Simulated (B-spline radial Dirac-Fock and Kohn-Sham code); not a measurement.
# 2p3/2 emission of Po

System: the Po atom in the configuration [Xe] 4f14 5d10 6s2 6p4.

The run's input, task.json:

```json
{"items": [{
  "Z": 84,
  "q": 0,
  "cfg": [[1, 0, 2], [2, 0, 2], [2, 1, 6], [3, 0, 2], [3, 1, 6], [3, 2, 10], [4, 0, 2], [4, 1, 6], [4, 2, 10], [4, 3, 14], [5, 0, 2], [5, 1, 6], [5, 2, 10], [6, 0, 2], [6, 1, 4]],
  "A": 209,
  "rrms": 5.5628,
  "do": ["binding", "quiet", "decay"],
  "holes": ["K", "L1", "L2", "L3", "M1", "M2", "M3", "M4", "M5", "N1", "N2", "N3", "N4", "N5", "N6", "N7"]
}]}
```

Run with: `python xray_run.py task.json out`

Calculated with a radial finite-basis atomic code, using one-electron (LDA, Dirac) transition rates at Dirac-Fock energies.

```tsv
line	multipole	energy (eV)	rate (s⁻¹)	share (%)	tabulated share (%)
Lℓ	E1	9648.5	1.44e+14	4.08	4.19
L3-M2	E2	9960.3	1.72e+12	0.0490	–
L3-M3	E2	10511.3	1.56e+12	0.0443	–
Lα2	E1	11014.6	2.78e+14	7.89	7.87
Lα1	E1	11129.1	2.44e+15	69.5	69.3
Lβ6	E1	12814.7	3.61e+13	1.02	1.04
Lβ15	E1	13310.5	5.23e+13	1.48	1.50
Lβ2	E1	13336.2	4.74e+14	13.5	13.6
Lβ7	E1	13626.5	8.19e+12	0.233	0.234
L3-N7	E2	13632.4	2.65e+12	0.0752	–
L3-O4	E1	13776.3	7.47e+12	0.212	–
Lβ5	E1	13779.7	6.69e+13	1.90	–
L3-P1	E1	13796.4	1.26e+12	0.0358	–
```

The listed lines hold 100.0 % of the radiative rate. The radiative width is 2.32 eV in the length form and 2.35 eV in the velocity form; the two differ because the transition energies are not eigenvalue differences of the potential that gave the orbitals. Tabulated shares: Scofield radiative rates as tabulated in xraylib 4.2.
